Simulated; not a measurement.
Question: The mendelevium ion Md4+, configuration [Hg] 5f11 6p5 6d1 (not the ground configuration). Method: Dirac Kohn-Sham, PBE, spin-unpolarised, spherical densities, finite nucleus; open shells fill j = l - 1/2 first; Fermi nuclear charge, rms radius 5.89 fm (estimated from 0.836 A^(1/3) + 0.57 fm); computed with a radial shooting solver on a logarithmic mesh with Libxc functionals. Some entries of the table are withheld. Estimate them.

| orbital | occ. | eigenvalue (eV) | r(max) (bohr) |
|---|---|---|---|
| 1s1/2 | 2 | -145815.3 | 0.006778 |
| 2s1/2 | 2 | -28291.51 | 0.04183 |
| 2p1/2 | 2 | (1) | 0.02891 |
| 2p3/2 | 4 | (2) | 0.03909 |
| 3s1/2 | 2 | -7383.618 | 0.1188 |
| 3p1/2 | 2 | -6973.332 | 0.1092 |
| 3p3/2 | 4 | -5520.177 | 0.1292 |
| 3d3/2 | 4 | -4874.397 | 0.09855 |
| 3d5/2 | 6 | -4597.402 | 0.1037 |
| 4s1/2 | 2 | -2014.731 | 0.2633 |
| 4p1/2 | 2 | -1822.276 | 0.2583 |
| 4p3/2 | 4 | -1426.003 | 0.2959 |
| 4d3/2 | 4 | -1122.387 | 0.2824 |
| 4d5/2 | 6 | -1052.440 | 0.2927 |
| 4f5/2 | 6 | (3) | 0.2437 |
| 4f7/2 | 8 | (4) | 0.2481 |
| 5s1/2 | 2 | (5) | 0.5345 |
| 5p1/2 | 2 | -422.7185 | 0.5445 |
| 5p3/2 | 4 | -319.0551 | 0.6188 |
| 5d3/2 | 4 | -201.3952 | 0.6531 |
| 5d5/2 | 6 | -186.0271 | 0.6761 |
| 6s1/2 | 2 | -109.0770 | 1.109 |
| 6p1/2 | 2 | -83.9935 | (6) |
| 6p3/2 | 3 | -65.9555 | (7) |
| 5f5/2 | 6 | -55.7252 | 0.7871 |
| 5f7/2 | 5 | -53.3177 | 0.8029 |
| 6d3/2 | 1 | (8) | 1.741 |
| 6d5/2 | 0 | (9) | 1.817 |
| 7s1/2 | 0 | -35.3836 | 2.494 |
| 7p1/2 | 0 | -28.8590 | 2.815 |
| 7p3/2 | 0 | -25.3148 | 3.207 |

Answer: 
(1) 2p1/2 eigenvalue (eV): -27418.33
(2) 2p3/2 eigenvalue (eV): -21260.12
(3) 4f5/2 eigenvalue (eV): -652.3911
(4) 4f7/2 eigenvalue (eV): -632.8425
(5) 5s1/2 eigenvalue (eV): -502.9781
(6) 6p1/2 r(max) (bohr): 1.190
(7) 6p3/2 r(max) (bohr): 1.387
(8) 6d3/2 eigenvalue (eV): -37.4486
(9) 6d5/2 eigenvalue (eV): -35.8675

The run behind this needed 0.25 s of wall time on one thread (processor not recorded).
